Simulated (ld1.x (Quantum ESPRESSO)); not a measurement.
Building the TM semilocal potential for bromine (BP86, scalar-relativistic).

ld1.x (Quantum ESPRESSO) 7.5 was run on this input:

```
&input
   title='Br', zed=35., rel=1, dft='BP', iswitch=3,
   config='[Ar] 3d10 4s1.5 4p5.5',
   nld=3, rlderiv=1.65, eminld=-7.0, emaxld=5.0, deld=0.02
 /
 &inputp
   pseudotype=1, tm=.true., lloc=0,
   nlcc=.false.,
   file_pseudopw='Br.pp', file_wfcaegen='ae.wfc', file_wfcncgen='nc.wfc'
 /
3
4P  2  1   5.50   0.00  1.40  1.40  0.0
3D  3  2  10.00   0.00  1.05  1.05  0.0
4S  1  0   1.50   0.00  1.50  1.50  0.0
 &test
   configts(1)='3d10 4s1.5 4p5.5'
 /
```

Command:

```bash
ld1.x < Br.in > Br.out
```

Resulting log (shortened: banner, matrices, multipoles, cross overlaps and the repeated all-electron block are left out):

```
Program LD1 v.7.5
     --------------------------- All-electron run ----------------------------

     Br
     scalar relativistic calculation

     atomic number is 35.00
     dft =BP   lsd =0 sic =0 latt =0  beta=0.20 tr2=1.0E-14
     Exchange-correlation= BP
                           (   1   1   1   1   0   0   0)
     mesh =1213 r(mesh) =  98.95369 a.u. xmin = -7.00 dx = 0.01250
     1 Ry =  13.60569312 eV, c = 137.03599908

     n l     nl                  e(Ry)          e(Ha)          e(eV)
     1 0     1S 1( 2.00)      -979.1873      -489.5936    -13322.5214
     2 0     2S 1( 2.00)      -127.4799       -63.7400     -1734.4524
     2 1     2P 1( 6.00)      -112.4431       -56.2216     -1529.8669
     3 0     3S 1( 2.00)       -17.5641        -8.7820      -238.9711
     3 1     3P 1( 6.00)       -12.8180        -6.4090      -174.3978
     3 2     3D 1(10.00)        -4.9713        -2.4856       -67.6374
     4 0     4S 1( 1.50)        -1.5188        -0.7594       -20.6641
     4 1     4P 1( 5.50)        -0.6077        -0.3038        -8.2679

     final scf error:  2.2E-15 reached in  24 iterations

     Etot =   -5213.736014 Ry,   -2606.868007 Ha,  -70936.492224 eV

     Ekin =    5326.471231 Ry,    2663.235616 Ha,   72470.333001 eV
     Encl =  -12568.650955 Ry,   -6284.325478 Ha, -171005.207870 eV
     Eh   =    2213.944913 Ry,    1106.972457 Ha,   30122.255080 eV
     Exc  =    -185.501202 Ry,     -92.750601 Ha,   -2523.872435 eV

     normalization and overlap integrals

     s(1S/1S) =  1.000000  <r> =   0.0427  <r2> =    0.0025  r(max) =   0.0279
     s(2S/2S) =  1.000000  <r> =   0.1895  <r2> =    0.0424  r(max) =   0.1584
     s(2P/2P) =  1.000000  <r> =   0.1654  <r2> =    0.0335  r(max) =   0.1280
     s(3S/3S) =  1.000000  <r> =   0.5514  <r2> =    0.3498  r(max) =   0.4817
     s(3P/3P) =  1.000000  <r> =   0.5641  <r2> =    0.3728  r(max) =   0.4817
     s(3D/3D) =  1.000000  <r> =   0.5901  <r2> =    0.4321  r(max) =   0.4305
     s(4S/4S) =  1.000000  <r> =   1.6666  <r2> =    3.1890  r(max) =   1.4115
     s(4P/4P) =  1.000000  <r> =   2.0841  <r2> =    5.1151  r(max) =   1.6606

     ------------------------ End of All-electron run ------------------------

     --------------------- Generating NC pseudopotential ---------------------

      Generating local pot.: lloc=0, matching radius rcloc =   1.5000

      Wfc   4P  rcut= 1.411  Using Troullier-Martins method

      Wfc   3D  rcut= 1.046  Using Troullier-Martins method

     ------------------- End of pseudopotential generation -------------------

     Computing logarithmic derivative in   1.65024
     Message from routine run_pseudo:
     Warning: convergence not achieved
     Computing logarithmic derivative in   1.65024
     Computing the partial wave expansion
       no projector for channel:   0
     R is outside the sphere for l=    1 j= 0.00
     R is outside the sphere for l=    2 j= 0.00

     ---------------------- Testing the pseudopotential ----------------------

     Br
     scalar relativistic calculation

     atomic number is 35.00   valence charge is 17.00
     dft =BP   lsd =0 sic =0 latt =0  beta=0.20 tr2=1.0E-14
     mesh =1213 r(mesh) =  98.95369 xmin = -7.00 dx = 0.01250

     n l     nl             e AE (Ry)        e PS (Ry)    De AE-PS (Ry)
     3 2     3D   1(10.00)       -4.97126       -4.97128        0.00002
     1 0     4S   1( 1.50)       -1.51878       -1.51880        0.00001
     2 1     4P   1( 5.50)       -0.60768       -0.60768       -0.00000

     eps = 1.4E-11  iter =201

     Etot =   -5213.736014 Ry,   -2606.868007 Ha,  -70936.492224 eV
     Etotps =  -296.430470 Ry,    -148.215235 Ha,   -4033.142001 eV

     Ekin =     332.782317 Ry,     166.391159 Ha,    4527.734086 eV
     Encl =    -439.928497 Ry,    -219.964249 Ha,   -5985.532133 eV
     Ehrt =     250.197289 Ry,     125.098644 Ha,    3404.107531 eV
     Ecxc =     -30.638881 Ry,     -15.319440 Ha,    -416.863206 eV
     Epseu=    -408.842698 Ry,    -204.421349 Ha,   -5562.588278 eV

     ---------------------- End of pseudopotential test ----------------------
```

Generation and configuration tests took about 2.8 s on one core of a shared server CPU.

Transferability test of the new file with ld1.x, input:

```
&input
   title='Br', zed=35., rel=1, dft='BP', iswitch=2,
   config='[Ar] 3d10 4s1.5 4p5.5'
 /
 &test
   file_pseudo='Br.pp', nconf=8,
   configts(1)='3d10 4s1.5 4p5.5',
   configts(2)='3d10 4s2 4p5',
   configts(3)='3d10 4s2 4p4',
   configts(4)='3d10 4s2 4p3',
   configts(5)='3d10 4s2 4p5.3',
   configts(6)='3d10 4s2 4p4.5',
   configts(7)='3d10 4s2 4p2',
   configts(8)='3d10 4s1 4p5'
 /
```

```bash
ld1.x < Br.test.in > Br.test.out
```

Pseudopotential blocks of its output, shortened (energy terms left out; the distinct warnings before each block abridged to one line each):

```
     Warning: convergence not achieved
     ---------------------- Testing the pseudopotential ----------------------

     n l     nl             e AE (Ry)        e PS (Ry)    De AE-PS (Ry)
     3 2     3D   1(10.00)       -4.97126       -4.97128        0.00002
     1 0     4S   1( 1.50)       -1.51878       -1.51880        0.00001
     2 1     4P   1( 5.50)       -0.60768       -0.60768       -0.00000

     eps = 9.8E-12  iter =201

     Etot =   -5213.736014 Ry,   -2606.868007 Ha,  -70936.492224 eV
     Etotps =  -296.430470 Ry,    -148.215235 Ha,   -4033.142001 eV

     ---------------------- End of pseudopotential test ----------------------

          Warning: convergence not achieved
     ---------------------- Testing the pseudopotential ----------------------

     n l     nl             e AE (Ry)        e PS (Ry)    De AE-PS (Ry)
     3 2     3D   1(10.00)       -4.91394       -4.91372       -0.00022
     1 0     4S   1( 2.00)       -1.48916       -1.48935        0.00019
     2 1     4P   1( 5.00)       -0.58544       -0.58555        0.00011

     eps = 5.8E-11  iter =201

     Etot =   -5214.189691 Ry,   -2607.094846 Ha,  -70942.664825 eV
     Etotps =  -296.884205 Ry,    -148.442102 Ha,   -4039.315383 eV
     dEtot_ae =      -0.453678 Ry
     dEtot_ps =      -0.453735 Ry,   Delta E=       0.000057 Ry

     ---------------------- End of pseudopotential test ----------------------

          Warning: convergence not achieved
     ---------------------- Testing the pseudopotential ----------------------

     n l     nl             e AE (Ry)        e PS (Ry)    De AE-PS (Ry)
     3 2     3D   1(10.00)       -5.73659       -5.72968       -0.00691  !
     1 0     4S   1( 2.00)       -2.24371       -2.24321       -0.00050
     2 1     4P   1( 4.00)       -1.29231       -1.29203       -0.00028

     eps = 3.6E-12  iter =201

     Etot =   -5213.259049 Ry,   -2606.629525 Ha,  -70930.002796 eV
     Etotps =  -295.953448 Ry,    -147.976724 Ha,   -4026.651794 eV
     dEtot_ae =       0.476964 Ry
     dEtot_ps =       0.477021 Ry,   Delta E=      -0.000057 Ry

     ---------------------- End of pseudopotential test ----------------------

          Warning: convergence not achieved
     ---------------------- Testing the pseudopotential ----------------------

     n l     nl             e AE (Ry)        e PS (Ry)    De AE-PS (Ry)
     3 2     3D   1(10.00)       -6.68249       -6.66488       -0.01760  !
     1 0     4S   1( 2.00)       -3.08614       -3.08439       -0.00174
     2 1     4P   1( 3.00)       -2.08417       -2.08308       -0.00108

     eps = 1.2E-11  iter =201

     Etot =   -5211.577307 Ry,   -2605.788653 Ha,  -70907.121524 eV
     Etotps =  -294.272078 Ry,    -147.136039 Ha,   -4003.775587 eV
     dEtot_ae =       2.158707 Ry
     dEtot_ps =       2.158392 Ry,   Delta E=       0.000315 Ry

     ---------------------- End of pseudopotential test ----------------------

          Warning: convergence not achieved
     ---------------------- Testing the pseudopotential ----------------------

     n l     nl             e AE (Ry)        e PS (Ry)    De AE-PS (Ry)
     3 2     3D   1(10.00)       -4.69617       -4.69717        0.00100
     1 0     4S   1( 2.00)       -1.28470       -1.28499        0.00029
     2 1     4P   1( 5.30)       -0.39419       -0.39434        0.00015

     eps = 5.0E-11  iter =201

     Etot =   -5214.336336 Ry,   -2607.168168 Ha,  -70944.660029 eV
     Etotps =  -297.030917 Ry,    -148.515459 Ha,   -4041.311511 eV
     dEtot_ae =      -0.600323 Ry
     dEtot_ps =      -0.600448 Ry,   Delta E=       0.000125 Ry

     ---------------------- End of pseudopotential test ----------------------

          Warning: convergence not achieved
     ---------------------- Testing the pseudopotential ----------------------

     n l     nl             e AE (Ry)        e PS (Ry)    De AE-PS (Ry)
     3 2     3D   1(10.00)       -5.30811       -5.30505       -0.00306
     1 0     4S   1( 2.00)       -1.85379       -1.85370       -0.00008
     2 1     4P   1( 4.50)       -0.92676       -0.92673       -0.00003

     eps = 3.8E-12  iter =201

     Etot =   -5213.812789 Ry,   -2606.906394 Ha,  -70937.536807 eV
     Etotps =  -296.507219 Ry,    -148.253609 Ha,   -4034.186227 eV
     dEtot_ae =      -0.076775 Ry
     dEtot_ps =      -0.076749 Ry,   Delta E=      -0.000026 Ry

     ---------------------- End of pseudopotential test ----------------------

          Warning: convergence not achieved
     ---------------------- Testing the pseudopotential ----------------------

     n l     nl             e AE (Ry)        e PS (Ry)    De AE-PS (Ry)
     3 2     3D   1(10.00)       -7.73173       -7.69972       -0.03202  !
     1 0     4S   1( 2.00)       -3.99736       -3.99385       -0.00350
     2 1     4P   1( 2.00)       -2.94353       -2.94131       -0.00223

     eps = 2.3E-11  iter =201

     Etot =   -5209.068921 Ry,   -2604.534461 Ha,  -70872.993198 eV
     Etotps =  -291.764908 Ry,    -145.882454 Ha,   -3969.663808 eV
     dEtot_ae =       4.667092 Ry
     dEtot_ps =       4.665561 Ry,   Delta E=       0.001531 Ry

     ---------------------- End of pseudopotential test ----------------------

          Warning: convergence not achieved
     ---------------------- Testing the pseudopotential ----------------------

     n l     nl             e AE (Ry)        e PS (Ry)    De AE-PS (Ry)
     3 2     3D   1(10.00)       -5.85134       -5.84488       -0.00646  !
     1 0     4S   1( 1.00)       -2.30398       -2.30294       -0.00104
     2 1     4P   1( 5.00)       -1.34060       -1.33993       -0.00067

     eps = 8.8E-11  iter =201

     Etot =   -5212.301670 Ry,   -2606.150835 Ha,  -70916.976983 eV
     Etotps =  -294.996311 Ry,    -147.498156 Ha,   -4013.629284 eV
     dEtot_ae =       1.434344 Ry
     dEtot_ps =       1.434158 Ry,   Delta E=       0.000185 Ry

     ---------------------- End of pseudopotential test ----------------------
```
